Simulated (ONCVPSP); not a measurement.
**Pseudopotentials across the periodic table**

Generated with ld1.x 7.5 (TM, RRKJ, ultrasoft, PAW), atompaw 4.2 or ONCVPSP 4.0.1. The cutoff is in Ry: for ld1.x and atompaw files where the sum of valence levels is converged to 10 mRy in a Bessel basis, for ONCV files where the hardest occupied wave has 1 mHa per electron of residual kinetic energy. The error is the largest all-electron minus pseudo excitation energy over each file’s own four to seven test configurations (ionisations up to +4, promotions, holes and added fractions of an electron), all of which were solved. The labels leave out finer settings (local radius, basis sizes, second energies), which also bear on the numbers. Spin-polarised tests are not counted. The rows are a selection from randomly drawn settings: files with unsolved tests, undetermined cutoffs or missed reference levels are left out.

A true bound ghost makes a file unfit for plane-wave use even where its test errors are small: the radial tests pick states by their node count and pass the ghost by.

```tsv
element	potential	cutoff (Ry)	largest error (meV)	bound ghosts
Zn	ONCV, PBEsol, fully relativistic, rc 1.35/1.00/1.30 (spd), local smoothed, core correction yes, reference 3s2 3p6 3d10 4s1 4p1, qcut 10/14.8/11.1, projectors 2/2/2	117	+4.4	none
Ga	ONCV, LDA (Perdew-Wang 92), scalar-relativistic, rc 1.65/2.35/2.55 (spd), local smoothed, core correction yes, reference 4s2 4p1, qcut 3/4.2/3.2, projectors 1/2/1	43	+48	none
Rb	ONCV, LDA (Perdew-Zunger), scalar-relativistic, rc 2.35/3.15/2.70 (spd), local smoothed, core correction yes, reference 4s2 4p6 5p1, qcut 6.8/4/3.2, projectors 2/2/2	25	-55	none
Mo	ONCV, PW91, fully relativistic, rc 1.10/1.60/2.00 (spd), local smoothed, core correction yes, reference 4s2 4p6 4d5 5p1, qcut 6.8/9.1/6.8, projectors 1/2/2	79	+165	none
Os	ONCV, PBE, fully relativistic, rc 1.60/1.50/1.60 (spd), local smoothed, core correction yes, reference 5s2 5p6 5d7 6s1, qcut 5.7/8.5/5, projectors 2/2/2	57	-9.4	none
Bk	ONCV, PBEsol, scalar-relativistic, rc 2.40/2.80/2.80/1.50 (spdf), local smoothed, core correction yes, reference 5f9 6s2 6p6 7s1.5, qcut 5.3/3.9/3.2/10.5, projectors 2/3/1/2	91	-12	s
```

(1) Fill in the row for Xe: ONCV, PBEsol, scalar-relativistic, rc 1.65/2.10/1.20 (spd), local smoothed, core correction yes, reference 4d10 5s2 5p6, qcut 4.1/3.3/11.1, projectors 2/3/2.

(2) Fill in the row for Ne: ONCV, Wu-Cohen, scalar-relativistic, rc 0.75/1.65 (sp), local smoothed, core correction no, reference 2s2 2p6, qcut 11.1/9.2, projectors 2/2.

Answers

(1) cutoff 103 Ry, largest error -278 meV, bound ghosts: s.

(2) cutoff 107 Ry, largest error +2659 meV, bound ghosts: none.

Cost: 8 timed runs behind this took 3 to 8.5 s of wall time each (median 6.5 s), on one thread (processor not recorded).
